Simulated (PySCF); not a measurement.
From one molecule to another.

First species: CH10O3Si4.
Geometry (GFN2-xTB, Å), atoms numbered from 1 in this order:
```xyz
18
CH10O3Si4 angstrom
Si    -2.8085    1.4834   -0.3766
O     -2.2293   -0.0190   -0.4605
C     -0.9255   -0.4577   -0.7643
Si    -0.5443   -2.2969   -0.3291
O      0.7153   -1.7338    0.6025
Si     0.4848   -0.0940    0.4919
O      1.7528    0.6483   -0.1550
Si     3.3399    0.6339   -0.5281
H     -2.1043    2.2901    0.6262
H     -2.7044    2.1848   -1.6623
H     -4.1824    1.1687   -0.0151
H     -0.6866   -0.1648   -1.7936
H     -1.5323   -2.9076    0.5425
H      0.0125   -3.1504   -1.3684
H      0.1980    0.4591    1.7984
H      3.4209    1.6509   -1.5740
H      3.7237   -0.6941   -0.9990
H      4.0610    1.0055    0.6881
```

Second species: C7H16NP.
SMILES: `C=CCP(C)CN(C)C`

Levels: PBE0/pcSseg-1 for dipole moment, HOMO energy, LUMO energy and HOMO–LUMO gap; GFN2-xTB for rotational constant A and rotational constant C. Geometries: GFN2-xTB. Each structure is a single optimised conformer of the isolated species, non-relativistic unless stated. Electronic properties by PySCF.

Dipoles, sizes and rotational constants follow the conformer. The torsions of the flexible species, by atom-mapped SMILES:
- `[SiH3:1][O:2][C@@H:3]1[SiH2:4][O:5][Si@H:6]1[O:7][SiH3:8]`: Si1–O2–C3–Si4 165°, O5–Si6–O7–Si8 -20°
- `[CH2:1]=[CH:2][CH2:3][P:4]([CH3:5])[CH2:6][N:7]([CH3:8])[CH3:9]`: C1–C2–C3–P4 -114°, C2–C3–P4–C5 167°, C3–P4–C6–N7 163°, P4–C6–N7–C8 68°

| property | column X | column Y |
| --- | --- | --- |
| dipole moment | 1.09 D | 1.24 D |
| HOMO energy | -6.12 eV | -7.24 eV |
| LUMO energy | 0.28 eV | -0.44 eV |
| HOMO–LUMO gap | 6.40 eV | 6.80 eV |
| rotational constant A | 1.843 GHz | 1.428 GHz |
| rotational constant C | 0.686 GHz | 0.468 GHz |

Task: Which column belongs to which species?

Result: Column X is the second species and column Y the first. The first has 18 atoms and 96 electrons, the second 25 and 80.

Task: How does each property change from the first species to the second?

Result: dipole moment -0.15 D; HOMO energy +1.12 eV; LUMO energy +0.72 eV; HOMO–LUMO gap -0.40 eV; rotational constant A +0.415 GHz; rotational constant C +0.218 GHz.

On the first: The dipole equals about 4.1 × 10⁻³⁰ C·m (1 D = 3.33564 × 10⁻³⁰ C·m).

On the second: The dipole equals about 3.6 × 10⁻³⁰ C·m (1 D = 3.33564 × 10⁻³⁰ C·m).

Time and hardware: of two timed runs behind this (PBE0/pcSseg-1 NMR shielding; inputs of 18 to 25 atoms), the shorter took 35 s of wall time and the longer 67 s, on one thread of Arm Neoverse V1 or Arm Neoverse V2. The hosts were shared with other jobs.
